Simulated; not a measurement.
Cl2+, 15 electrons, occupied as [Ne] 3s2 3p1 4s2 (not the ground configuration). All-electron calculation, scalar-relativistic Kohn-Sham, PBE, spin-unpolarised, spherical densities, finite nucleus; Fermi nuclear charge, rms radius 3.3654 fm. Program: a radial shooting solver on a logarithmic mesh with Libxc functionals.

Unscreened Slater integrals over Kohn-Sham orbitals (cm^-1). Empty in this configuration: 3d.

integral    value
F0(4s,4s)   59136
F0(4s,3p)   73503
G1(4s,3p)  6790.0
F0(4s,3s)   74315
G0(4s,3s)  4756.9
F0(4s,2p)   82286
G1(4s,2p)  2813.0
F0(4s,3d)   71419
G2(4s,3d)   11188
F0(3p,3p)  133500
F2(3p,3p)   68036
F0(3p,3s)  138510
G1(3p,3s)   92711
F0(3p,2p)  180500
F2(3p,2p)   34492
G0(3p,2p)   14177
G2(3p,2p)   14355
F0(3p,3d)  121980
F2(3p,3d)   59953
G1(3p,3d)   74940
G3(3p,3d)   45833
F0(3s,3s)  144180
F0(3s,2p)  190640
G1(3s,2p)   15723
F0(3s,3d)  126050
G2(3s,3d)   57542
F0(2p,2p)  496800
F2(2p,2p)  230690
F0(2p,3d)  152640
F2(2p,3d)   24681
G1(2p,3d)   15948
G3(2p,3d)  8980.6
F0(3d,3d)  113120
F2(3d,3d)   55289
F4(3d,3d)   35053

Derived for the open shells (J is the average intra-shell exchange parameter used in DFT+U). 3p: J = F2/5 = 13610 cm^-1.

Cost: the run behind this needed 0.1 s on one thread (processor not recorded).
